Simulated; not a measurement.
Th42+, 48 electrons, occupied as [Kr] 4d10 4f2. Method: Dirac Kohn-Sham, LB94 model potential, spin-unpolarised, spherical densities, finite nucleus; open shells fill j = l - 1/2 first; Fermi nuclear charge, rms radius 5.7848 fm; computed with a radial shooting solver on a logarithmic mesh with Libxc functionals.

Normalised radial functions P(r) = r R(r) (large component), r in bohr:

| r | 4s1/2 | 4p1/2 |
|---|---|---|
| 0.0005558 | 0.1950 | 0.0288 |
| 0.0007179 | 0.2328 | 0.0364 |
| 0.0009274 | 0.2762 | 0.0461 |
| 0.001198 | 0.3252 | 0.0587 |
| 0.001535 | 0.3775 | 0.0746 |
| 0.001983 | 0.4348 | 0.0962 |
| 0.002562 | 0.4923 | 0.1249 |
| 0.003309 | 0.5446 | 0.1634 |
| 0.004274 | 0.5833 | 0.2146 |
| 0.005521 | 0.5962 | 0.2823 |
| 0.007132 | 0.5670 | 0.3698 |
| 0.009213 | 0.4768 | 0.4792 |
| 0.01181 | 0.3144 | 0.6036 |
| 0.01525 | 0.0612 | 0.7398 |
| 0.0197 | -0.2645 | 0.8574 |
| 0.02545 | -0.6076 | 0.9084 |
| 0.03287 | -0.8594 | 0.8240 |
| 0.04246 | -0.8701 | 0.5324 |
| 0.05485 | -0.5108 | 0.0066 |
| 0.07085 | 0.2024 | -0.6592 |
| 0.0908 | 0.9627 | -1.1819 |
| 0.1173 | 1.3059 | -1.2170 |
| 0.1515 | 0.7546 | -0.4883 |
| 0.1957 | -0.5661 | 0.7853 |
| 0.2528 | -1.8093 | 1.8636 |
| 0.3266 | -2.1028 | 2.0584 |
| 0.4218 | -1.4447 | 1.4132 |
| 0.5449 | -0.6004 | 0.6041 |
| 0.6983 | -0.1479 | 0.1565 |
| 0.902 | -0.0173 | 0.0198 |
| 1.165 | -0.0008 | 0.0011 |
| 1.505 | 0.0000 | 0.0000 |

4s1/2: eigenvalue -2910.8 eV, 3 radial nodes at r = 0.0161, 0.0664, 0.177 bohr, <r> = 0.315 bohr, 90 % of the charge inside 0.448 bohr. 4p1/2: eigenvalue -2764.7 eV, 2 radial nodes at r = 0.0550, 0.168 bohr, <r> = 0.311 bohr, 90 % of the charge inside 0.448 bohr.

Run time: the run behind this needed 0.13 s of wall time on one thread (processor not recorded).
